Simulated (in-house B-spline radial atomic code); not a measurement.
Ionising At³⁺ with different functionals

Computed with a radial B-spline atomic code at the basis-set limit: scalar-relativistic (spin-free X2C) Hamiltonian, Fermi nucleus of rms radius 5.53912 fm, spin-polarised at highest spin, spherical fractional occupations for the functionals, and exact exchange of hybrids averaged over the configuration. The ionisation energy is the difference of two self-consistent energies, [Xe] 4f14 5d10 6s2 6p2 → [Xe] 4f14 5d10 6s2 6p1, without Breit or QED terms; ε is the level of the shell that loses the electron (its least bound occupied spin orbital). There is no spin-orbit coupling in this Hamiltonian.

```json
{"method": "PBE0", "rung": "global hybrid", "ΔSCF (eV)": "37.94", "-ε(6p) (eV)": "34.49"}
{"method": "B3LYP", "rung": "global hybrid", "ΔSCF (eV)": "37.96", "-ε(6p) (eV)": "34.17"}
{"method": "TPSSh", "rung": "global hybrid", "ΔSCF (eV)": "37.84", "-ε(6p) (eV)": "33.69"}
{"method": "M06-2X", "rung": "global hybrid", "ΔSCF (eV)": "38.18", "-ε(6p) (eV)": "36.36"}
{"method": "BHandHLYP", "rung": "global hybrid", "ΔSCF (eV)": "?", "-ε(6p) (eV)": "?"}
{"method": "r2SCAN0", "rung": "global hybrid", "ΔSCF (eV)": "38.15", "-ε(6p) (eV)": "34.78"}
{"method": "B97-1", "rung": "global hybrid", "ΔSCF (eV)": "37.70", "-ε(6p) (eV)": "34.06"}
{"method": "HSE06", "rung": "range-separated hybrid", "ΔSCF (eV)": "37.90", "-ε(6p) (eV)": "34.02"}
{"method": "wB97X", "rung": "range-separated hybrid", "ΔSCF (eV)": "?", "-ε(6p) (eV)": "?"}
{"method": "CAM-B3LYP", "rung": "range-separated hybrid", "ΔSCF (eV)": "37.99", "-ε(6p) (eV)": "35.85"}
{"method": "LC-wPBE", "rung": "range-separated hybrid", "ΔSCF (eV)": "38.00", "-ε(6p) (eV)": "37.36"}
```

What does wB97X give?

ΔSCF 37.58 eV, and -ε(6p) = 36.59 eV.

What does BHandHLYP give?

ΔSCF 37.85 eV, and -ε(6p) = 35.56 eV.

Among the functionals, which spreads more, the ΔSCF values or the orbital energies?

The orbital energies: ΔSCF values span about 0.60 eV and the orbital energies 3.66 eV; here energy differences depend much less on the functional than eigenvalues do.

How do they compare with the NIST value?

NIST lists 39.650 eV (semi-empirical, ground level to ground level). Errors run from -2.07 to -1.47 eV. The correlated functionals all miss on the same side by more than they spread, so the cause is common to them (spin-orbit coupling, Breit-QED terms, multiplet and fine-structure energies, or a listed next ion that isn't the cheapest removal here) and closeness doesn't rank the functionals.

Cost: 11 timed runs behind this took 1.2 to 9.2 s of wall time each (median 1.6 s), on one thread (processor not recorded).
